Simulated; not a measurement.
Several settings on one geometry of Cu(NCMe)F (C₂H₃CuFN) (that of the charge 0 singlet, PBE-D4/def2-SVP). The program on 4 threads of Arm Neoverse V2 on a shared host; times are rough.

```xyz
8

Cu   -0.0077    0.0111   -2.7268
N    -0.0046    0.0035   -0.9396
C    -0.0003   -0.0014    0.2351
C     0.0046   -0.0069    1.6852
H     0.2685    0.9970    2.0764
H     0.7454   -0.7384    2.0682
H    -0.9960   -0.2837    2.0759
F    -0.0098    0.0187   -4.4744
```

Totals from different functionals, basis sets or treatments of relativity can't be compared as stabilities.

The spins typed aren't always the lowest for that charge.

Question: Give the basis size and estimate the energy, ⟨S²⟩ and time of these runs.

```
run                         method  charge    state                                                                                                         further keys
  1         UKS B97M-V/aug-cc-pVDZ       1  doublet                                                                                     scf: {lower_state_search: light}
  2  RKS r2SCAN0-D3(BJ)/def2-mTZVP       0  singlet  point_charges: [{charge: 0.50, position_ang: [3.323, -0.689, 0.389]}]; scf: {lower_state_search: off}; forces asked
  3        UKS RPBE-D3(BJ)/cc-pVDZ       1  doublet                                                            scf: {omitted_lower_state_checks: [starts]}; forces asked
```

Answer: 
```json
{"run": "1", "functions": "178", "energy (Eh)": "-1872.5517", "⟨S²⟩": "0.75", "wall time": "59 s"}
{"run": "2", "functions": "118", "energy (Eh)": "-1873.0280", "⟨S²⟩": "–", "wall time": "2 s"}
{"run": "3", "functions": "114", "energy (Eh)": "-1872.8981", "⟨S²⟩": "0.75", "wall time": "38 s"}
```
